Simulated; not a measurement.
All-electron atom: Ir4+ in [Kr] 4d10 4f14 5s1.5 5p6 5d5.5 (fractional occupations, a model configuration). Method: Dirac Kohn-Sham, exchange-only LDA, spin-unpolarised, spherical densities, point nucleus; open shells fill j = l - 1/2 first; computed with a radial shooting solver on a logarithmic mesh with Libxc functionals.

Normalised radial functions P(r) = r R(r) (large component), r in bohr:

```
   r/bohr * 4f5/2, o 4f7/2 (the largest magnitude, 1.38, reaches the edge; | marks zero, & curves that meet)
 0.001151 &
 0.001523 &
 0.002031 &
 0.002688 &
 0.003585 &
 0.004743 &
 0.006326 &
  0.00837 &
  0.01116 &
  0.01477 &
   0.0197 &
  0.02607 &
  0.03449 &
    0.046 |&
  0.06086 | &
  0.08118 |    &
   0.1074 |         &
   0.1433 |                  &
   0.1895 |                              o*
   0.2528 |                                           o*
   0.3345 |                                                     &
   0.4461 |                                                      &
   0.5903 |                                             *o
   0.7873 |                               &
    1.042 |                 &
    1.378 |       &
    1.838 |  &
    2.432 |&
    3.244 &
    4.293 &
```

4f5/2: eigenvalue -111.18 eV, 0 radial nodes, <r> = 0.530 bohr, 90 % of the charge inside 0.859 bohr. 4f7/2: eigenvalue -108.05 eV, 0 radial nodes, <r> = 0.537 bohr, 90 % of the charge inside 0.871 bohr.

Cost: the calculation behind this took 0.22 s of wall time on one thread of Arm Neoverse N1. The host was shared with other jobs, which can slow a run.
